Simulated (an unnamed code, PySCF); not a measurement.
Reaction R1 + R2 → P1, each structure at its B3LYP-D3(BJ)/def2-TZVP stationary point, reached from a drawn start (curvature not checked).
P1, H6O4Si (SMILES O.O[SiH](O)O) (charge 0, multiplicity 1):
```xyz
11

O      0.71465    -0.61713    -0.73853
Si     0.03570    -0.84835     0.76760
O     -0.56450     0.59595     1.19615
O     -1.10285    -2.02555     0.73138
H      0.96465    -1.40127    -1.23430
H      1.04986    -1.34426     1.70551
H     -0.45811     1.32699     0.55797
H     -1.98329    -1.79242     0.42390
O      0.07800     2.10899    -1.05293
H      0.46483     1.25282    -1.30346
H      0.80106     2.74413    -1.05327
```
R1: H4O3Si (SMILES O[SiH](O)O), charge 0, multiplicity 1.
R2: H2O (SMILES O), charge 0, multiplicity 1.

P less R. No zero-point or thermal terms. One arrangement of each flexible species, with no search for the lowest. No counterpoise correction.

Frozen-core correlation throughout. CBS(a, b) extrapolates the correlation energy as X⁻³ and adds the Hartree–Fock energy of set b.

Run with the unnamed code with Gaussian orbitals; PySCF for the D3/D4 terms. No computed number here is a measurement.

The comparison value is -10.15 kcal/mol (MP2/CBS(aug-cc-pV(T+d)Z, aug-cc-pV(Q+d)Z) + ΔCCSD(T)/aug-cc-pV(T+d)Z). It is a level with limits of its own, not the exact answer.

Question: Order these levels by how close they come to the comparison value for the reaction energy, closest first: BLYP-D3(BJ)/def2-TZVPPD, BHLYP-D3(BJ)/def2-TZVPPD, SCS-MP2/aug-cc-pV(Q+d)Z, HF/aug-cc-pV(Q+d)Z, PBE-D3(BJ)/def2-TZVPPD. Give each level's value less the comparison value.

Answer: BLYP-D3(BJ)/def2-TZVPPD (-0.04 kcal/mol), BHLYP-D3(BJ)/def2-TZVPPD (-0.20 kcal/mol), PBE-D3(BJ)/def2-TZVPPD (-0.72 kcal/mol), SCS-MP2/aug-cc-pV(Q+d)Z (1.02 kcal/mol), HF/aug-cc-pV(Q+d)Z (4.86 kcal/mol)
